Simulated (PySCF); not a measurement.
## Partial charges of `CC(=O)[C@H](C)C(N)=O`

C₅H₉NO₂.
Z-matrix (Å and degrees, GFN2-xTB geometry), rows numbered from 1:
```
C 
C   1  1.4982
O   2  1.2109  1  122.83
C   2  1.5173  1  117.07  3   176.26
C   4  1.5209  2  116.50  1    21.80
C   4  1.5457  2  104.37  1  -100.62
N   6  1.3485  4  112.65  2   -67.85
O   6  1.2065  4  122.88  2   113.14
H   1  1.0883  2  109.19  3  -121.47
H   1  1.0873  2  110.30  3   119.86
H   1  1.0869  2  109.81  3    -0.95
H   4  1.0948  2  107.57  1   146.42
H   5  1.0861  4  110.88  2   -65.33
H   5  1.0873  4  110.98  2    56.77
H   5  1.0873  4  109.17  2   176.36
H   7  1.0074  6  118.35  4   173.08
H   7  1.0089  6  119.41  4    16.27
```

Density: PBE0/pcSseg-1 (PySCF); schemes: Mulliken, IAO, Hirshfeld and ESP-fitted. Isolated species at its GFN2-xTB geometry (one conformer only).

Q: Atoms with like bonding are taken together and averaged. Do the Mulliken, IAO, Hirshfeld and ESP-fitted schemes agree on where the charge is highest?

A: All schemes agree: Mulliken C6 (+0.443); IAO C6 (+0.443); Hirshfeld C6 (+0.178); ESP-fitted C6 (+0.706).

Q: Which atoms carry the lowest charge in the Mulliken, IAO, Hirshfeld and ESP-fitted schemes?

A: The schemes don't all agree: Mulliken C4 (-0.436); IAO N7 (-0.508); Hirshfeld O8 (-0.282); ESP-fitted N7 (-0.934).

Q: Tabulate the Mulliken, IAO, Hirshfeld and ESP-fitted charges.

A: In e; atoms taken as equivalent share a row and are averaged (×n: the atom named and its like, n in all):

```
       atom                       environment  Mulliken     IAO  Hirshfeld  ESP-fitted
         C1  methyl carbon next to a carbonyl    -0.248  -0.476     -0.119      -0.562
         C2            ketone carbonyl carbon    +0.191  +0.398     +0.175      +0.596
         O3                     ketone oxygen    -0.377  -0.428     -0.231      -0.529
         C4     sp3 carbon next to a carbonyl    -0.436  -0.216     -0.043      +0.012
         C5                     methyl carbon    -0.175  -0.421     -0.120      -0.500
         C6             amide carbonyl carbon    +0.443  +0.443     +0.178      +0.706
         N7                    amide nitrogen    -0.380  -0.508     -0.174      -0.934
         O8                      amide oxygen    -0.412  -0.490     -0.282      -0.556
 H9/H10/H11                   methyl hydrogen    +0.147  +0.169     +0.058      +0.165
        H12                  methine hydrogen    +0.163  +0.167     +0.050      +0.049
H13/H14/H15                   methyl hydrogen    +0.127  +0.151     +0.044      +0.138
        H16                amide N–H hydrogen    +0.194  +0.284     +0.142      +0.418
        H17                amide N–H hydrogen    +0.215  +0.287     +0.121      +0.390
```

Mean size of the charges over all atoms: ESP-fitted 0.362 e, IAO 0.299 e, Mulliken 0.239 e, Hirshfeld 0.114 e. Each set sums to the total charge, 0, to within 0.001 e. The Mulliken scheme gives each basis function's population to the atom it is centred on and halves the overlap population of two atoms between them. The IAO scheme counts the electrons in orthogonalised intrinsic atomic orbitals, a minimal basis polarised so that it spans the occupied orbitals exactly.

Some averages cover members that differ in this geometry: H13/H14/H15, ESP-fitted +0.128 to +0.153 e.

Q: How closely do the schemes follow one another over all atoms?

A: Correlation coefficient and root-mean-square difference: IAO with ESP-fitted 0.96, 0.156 e; IAO with Hirshfeld 0.96, 0.202 e; Mulliken with IAO 0.94, 0.120 e; Hirshfeld with ESP-fitted 0.94, 0.321 e; Mulliken with Hirshfeld 0.91, 0.152 e; Mulliken with ESP-fitted 0.86, 0.253 e.

Q: How many electrons does the Mulliken scheme count on O8?

A: Z − q = 8 − (-0.412) = 8.412.

These values come from a run that also computed NMR shieldings. On one thread of an Arm Neoverse N1, no GPU (shared host), this took 47 s of wall time.
